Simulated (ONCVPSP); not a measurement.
## Pseudopotential generation for neptunium (Np): ONCV, PBE, scalar-relativistic.

Np, optimised norm-conserving Vanderbilt (ONCV), made with ONCVPSP 4.0.1 (PBE, scalar-relativistic). Core [Xe] 4f14 5d10, reference 5f3.5 6s2 6p6 6d1.5 7s2. Waves: 6s+7s: rc 2.20 bohr, ncon 3, nbas 6, qcut 5.3 1/bohr, 2 projectors; 6p: rc 2.85 bohr, ncon 3, nbas 7, qcut 4.6 1/bohr, 2 projectors, debl 0.6 Ha; 6d: rc 2.75 bohr, ncon 4, nbas 8, qcut 3.2 1/bohr, 2 projectors, debl 0.7 Ha; 5f: rc 1.95 bohr, ncon 4, nbas 9, qcut 9.8 1/bohr, 2 projectors, debl 3.5 Ha. Local part: polynomial inside 1.40 bohr (lpopt 5, dvloc0 6 Ha). Core correction: none.

In the p channel the program set the typed energies aside and used -0.921, 0.250 Ha.

All-electron outer shells of the reference configuration (PBE, scalar-relativistic, ld1.x):

```
shell  level (eV)  outermost node (bohr)  outermost maximum (bohr)
   5d     -106.83                   0.42                      0.78
   6s      -51.40                   0.76                      1.31
   6p      -25.07                   0.87                      1.58
   5f       -5.85                   0.43                      1.00
   7s       -4.50                   1.70                      3.38
   6d       -2.67                   1.04                      2.29
```

Problem. Estimate the cutoffs (Ha) at which the residual kinetic energy of the hardest occupied pseudo-wave falls to 1 and 0.1 mHa per electron.

Solution. 35 Ha and 39 Ha.

Problem. Does the potential have ghost states?

Solution. No bound ghost flagged; GHOST(+) flagged for s at 58.4 eV.

Problem. Which valence shell sets the plane-wave cutoff?

Solution. 5f: 35 Ha for 1 mHa per electron, against 10 Ha for 6s.

Problem. Tests: 5f4 6s2 6p6 6d1 7s2; 5f4 6s2 6p6 6d1 7s1; 5f4 6s2 6p6 6d1 7s0; 5f4 6s2 6p6 6d2 7s1. Which has the largest error in its energy relative to the reference configuration, and how large is it?

Solution. 5f4 6s2 6p6 6d1 7s2, with -11 meV (all-electron minus pseudo) on -1.32 eV.

The ONCVPSP run behind this took 9.6 s of wall time on one thread (processor not recorded).
